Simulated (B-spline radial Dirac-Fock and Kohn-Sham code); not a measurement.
## Binding energies of Th in different valence configurations

Method: relaxed Dirac-Fock hole states (ΔSCF) with Breit and QED corrections and a finite nucleus. Computed with a radial B-spline solver. Correlation energy is missing from these numbers.

Reference: the tabulated ground configuration [Rn] 6d2 7s2, with 2p3/2 16308.7 eV, 3s 5200.1 eV, 3p1/2 4846.3 eV, 4s 1344.9 eV, 4d3/2 727.5 eV, 5d3/2 103.0 eV, Kα1 93342.3 eV, Kβ1 105588.7 eV, Lα1 12965.7 eV, Lβ2 15618.8 eV.

Shifts from the reference in eV.

| configuration | average energy | 2p3/2 | 3s | 3p1/2 | 4s | 4d3/2 | 5d3/2 | Kα1 | Kβ1 | Lα1 | Lβ2 |
| --- | --- | --- | --- | --- | --- | --- | --- | --- | --- | --- | --- |
| [Rn] 5f1 6d1 7s2 | +1.53 | -4.93 | -5.36 | -5.33 | -5.32 | -5.27 | -4.31 | +0.35 | +0.78 | +0.38 | +0.35 |
| [Rn] 5f2 7s2 | +5.13 | -9.26 | -10.07 | -10.01 | -10.01 | -9.93 | -8.22 | +0.65 | +1.45 | +0.71 | +0.67 |
| [Rn] 5f2 6d2 | +8.78 | -11.16 | -11.97 | -11.89 | -11.91 | -11.77 | -10.09 | +0.77 | +1.54 | +0.68 | +0.60 |
| [Rn] 6d4 | +2.97 | -2.98 | -3.00 | -2.98 | -2.98 | -2.91 | -2.84 | +0.16 | +0.15 | -0.02 | -0.07 |
| [Rn] 6d2 7s1 7p1 | +2.22 | +1.22 | +1.20 | +1.22 | +1.20 | +1.23 | +1.22 | -0.01 | -0.01 | 0.00 | -0.01 |
| [Rn] 6d1 7s2 7p1 | +1.53 | +2.92 | +2.92 | +2.92 | +2.90 | +2.88 | +2.80 | -0.10 | -0.09 | +0.01 | +0.05 |
| [Rn] 6d3 7s1 | +1.16 | -1.61 | -1.63 | -1.61 | -1.62 | -1.57 | -1.52 | +0.07 | +0.07 | -0.01 | -0.04 |
| [Rn] 5f1 6d2 7s1 | +2.99 | -6.34 | -6.78 | -6.73 | -6.74 | -6.65 | -5.67 | +0.41 | +0.83 | +0.37 | +0.31 |
